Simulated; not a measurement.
The niobium ion Nb40+, configuration 1s0.75 2p0.25 (fractional occupations, a model configuration). Calculated with a radial shooting solver on a logarithmic mesh with Libxc functionals: scalar-relativistic Kohn-Sham, PBE, spin-polarised, spherical densities, finite nucleus; open shells are filled with parallel spins first (spin-orbit coupling, left out, can overturn this in heavy ions); Fermi nuclear charge, rms radius 4.324 fm.

Normalised radial functions P(r) = r R(r), r in bohr:

```
   r/bohr * 2p up (the largest magnitude, 2.81, reaches the edge; | marks zero)
 0.002346 *
 0.003104 *
 0.004107 |*
 0.005434 |*
  0.00719 | *
 0.009513 |   *
  0.01249 |     *
  0.01652 |        *
  0.02186 |             *
  0.02892 |                    *
  0.03827 |                             *
  0.05063 |                                       *
    0.067 |                                                *
  0.08794 |                                                      *
   0.1164 |                                                    *
    0.154 |                                          *
   0.2037 |                          *
   0.2695 |           *
   0.3566 |   *
```

2p up: eigenvalue -5643.9 eV, 0 radial nodes, <r> = 0.121 bohr, 90 % of the charge inside 0.194 bohr.

Time and hardware: the run behind this took 0.04 s on one thread (processor not recorded).
